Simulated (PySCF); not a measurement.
Constitutional and geometric isomers with formula C3H8Si2. Isolated molecules, 0 K electronic values unless said otherwise. One relaxed conformer stands for each flexible species; it need not be the lowest. Strings in code marks are SMILES.

Level of theory: ωB97X-D3(BJ)/def2-TZVP // B3LYP-D3(BJ)/def2-TZVP (PySCF). All candidates: neutral, multiplicity 1. Excitations are Tamm–Dancoff values on a coarser integration grid. The basis has no diffuse functions, so Rydberg states are missing or too high.

HOMO–LUMO gap: 11.12 eV
brightest of the four lowest singlets (TDA): 6.58 eV
T1 excitation (TDA): 4.89 eV

### Question
Identify which member has these values.
A. `C[SiH2]C=C=[SiH2]`
B. `CC1=C[Si@@H]1[SiH3]`
C. `[SiH2]=C=CC[SiH3]`

### Answer
B, `CC1=C[Si@@H]1[SiH3]`. The others give `C[SiH2]C=C=[SiH2]`: 9.03 eV, 5.14 eV, 2.54 eV; `[SiH2]=C=CC[SiH3]`: 9.32 eV, 5.36 eV, 2.72 eV
